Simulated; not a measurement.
Reactions of CH$_{5}$ClFNOSi, SMILES `CN[Si](O)(F)Cl`.

Computed with an electronic-structure code on PBE0-D4/def2-TZVP structures; ΔE is electronic, products minus reactants. CBS: MP2 limit from def2 TZ/QZ plus the TZ coupled-cluster correction, frozen cores. This one scheme is used for every species. Functionals use def2-TZVPP. No spin–orbit coupling; open shells (•) take unrestricted orbitals. def2 core potentials past Kr. For Br, Mg, Te outer-core shells are correlated without core-valence functions, which leaves a few kJ/mol of doubt a bond. Scalar relativity is left out up to krypton. Each species was taken in one conformer, which may not be the lowest.

| reaction | B2PLYP (kJ/mol) | ωB97M-V (kJ/mol) | MP2/CBS(def2) (kJ/mol) |
| --- | --- | --- | --- |
| `CN[Si](O)(F)Cl` + silanol → `O[Si](F)(Cl)O[SiH3]` + CH₃NH₂ | -58 | -55 | -55 |
| `CN[Si](O)(F)Cl` + NH₃ → `N[Si](O)(F)Cl` + CH₃NH₂ | 1 | 3 | 4 |
| `CN[Si](O)(F)Cl` → `[CH2]` (triplet) + `N[Si](O)(F)Cl` | 387 | 398 | 405 |
| `CN[Si](O)(F)Cl` → `C[NH]`• + `O[Si](F)Cl`• | 453 | 478 | 505 |
| `CN[Si](O)(F)Cl` + H₂Te → `O[Si](F)(Cl)[TeH]` + CH₃NH₂ | 27 | 29 | 16 |
| `CN[Si](O)(F)Cl` → `N[Si@@H](Cl)[C@H](O)F` | 346 | 340 | 365 |
| `CN[Si](O)(F)Cl` + `C=CBr` → `O[Si](F)(Cl)Br` + `C=CNC` | -34 | -35 | -35 |
| `CN[Si](O)(F)Cl` + CH₃OH → `CN[Si](F)(Cl)OC` + H₂O | 0 | -2 | -6 |
| `CN[Si](O)(F)Cl` + `[CH3][MgH]` → `C[CH2][MgH]` + `N[Si](O)(F)Cl` | -15 | -14 | -18 |
| `CN[Si](O)(F)Cl` + HBr → `O[Si](F)(Cl)Br` + CH₃NH₂ | -12 | -11 | -18 |

Task: Give the CCSD(T)/CBS values in the same order. (Best estimate.)

Result: the program gave: -57, 3, 395, 480, 23, 352, -31, -5, -16, -13 kJ/mol.

Largest T1 diagnostic: 0.013, for `O[Si](F)Cl`•.

Wall-clock times of runs on species here (2 to 14 atoms): PBE0-D4/def2-TZVPP single point (21 runs), 0.2 to 5.5 s each on 2 to 4 threads, plus one NVIDIA H100 GPU for 2 of the runs; PBE0-D4/def2-TZVP vibrational analysis (17 runs), 0.8 s to 3.1 min each on 2 to 4 threads. They ran on various AMD EPYC, Arm Neoverse and Intel Xeon processors (where recorded). Some hosts and some GPUs were shared, so the times are rough. The program was a development build.
